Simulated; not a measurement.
Consider the formal exchange of groups at the Si–O bond: `Cl[SiH2]O[SiH](Cl)Cl` + CH₃NH₂ → `N[SiH](Cl)Cl` + `CO[SiH2]Cl`.

Calculated with an electronic-structure code (gas phase, PBE0-D4/def2-TZVP geometries, no zero-point term in ΔE). CBS: MP2 limit from def2 TZ/QZ plus the TZ coupled-cluster correction, frozen cores. Functionals use def2-TZVPP. B3LYP here is the variant with VWN-RPA as its local correlation; programs differ in this. Each species was taken in one conformer, which may not be the lowest.

`Cl[SiH2]O[SiH](Cl)Cl`:

Cartesian coordinates in Å:
```
Cl -0.742 -2.738 0.097
Si -1.301 -0.821 -0.340
O 0.029 0.097 -0.574
Si 1.269 0.876 0.109
Cl 1.568 0.181 2.000
Cl 0.840 2.863 0.198
H -2.063 -0.834 -1.602
H -2.085 -0.304 0.800
H 2.485 0.679 -0.688
```

CH₃NH₂:

Cartesian coordinates in Å:
```
C -0.117 0.555 -0.022
N 0.461 -0.763 0.172
H -1.113 0.569 -0.489
H 0.550 1.156 -0.645
H -0.195 1.062 0.942
H 0.552 -1.246 -0.713
H -0.137 -1.333 0.755
```

`N[SiH](Cl)Cl`:

Z-matrix (Å, degrees):
```
Si
Cl 1 2.041
Cl 1 2.056 2 107.0
N 1 1.692 2 107.5 3 124.1
H 1 1.472 2 110.9 3 -115.5
H 4 1.007 1 120.6 2 -43.0
H 4 1.008 1 120.1 2 169.5
```

`CO[SiH2]Cl`:

```xyz
9

C    -0.146   -1.197    0.676
O     0.643   -0.442   -0.221
Si    0.345    1.103   -0.628
Cl   -1.471    1.279   -1.579
H     0.379   -2.130    0.883
H    -1.121   -1.428    0.238
H    -0.299   -0.663    1.621
H     1.409    1.509   -1.564
H     0.262    1.968    0.573
```

| level | ΔE (kJ/mol) |
| --- | --- |
| B3LYP | 62.7 |
| HF/def2-QZVPP | 72.6 |

Question: What does CCSD(T)/CBS give? (Best estimate.)

Answer: the program gave: +69.0 kJ/mol. The listed levels differ from it by -6.3, 3.6 kJ/mol.

Largest T1 diagnostic among the species: 0.010.

The D4 term adds +4.3 kJ/mol with B3LYP and +2.8 kJ/mol with PBE0; it sums over pairs of atoms, weighted by their polarisabilities, and B3LYP, whose exchange is more repulsive, gets the larger term. From PBE to PBE0 (25 % exact exchange), in def2-TZVPP and without D4, ΔE moves by +4.0 kJ/mol.

CCSD(T)/CBS has its own doubt, a few kJ/mol and more with outer-core shells, so smaller differences from it don't rank the levels.

Wall times of runs on species here (7 to 9 atoms): PBE0-D4/def2-TZVPP single point (4 runs), 1.1 to 5.5 s each on 2 threads, plus one NVIDIA H100 GPU for one of the runs; CCSD(T)/def2-TZVPP single point (4 runs), 4.2 to 60 s each on 2 threads, plus one NVIDIA H100 GPU for 2 of the runs; PBE0-D4/def2-TZVP relaxation (4 runs), 4.4 to 55 s each on 2 threads, plus one NVIDIA H100 GPU for one of the runs; PBE0-D4/def2-TZVP vibrational analysis (3 runs), 25 s to 2 min each on 2 threads. The processor was AMD EPYC 7R13 (where recorded). Some hosts and some GPUs were shared with other jobs. The program was a development build.
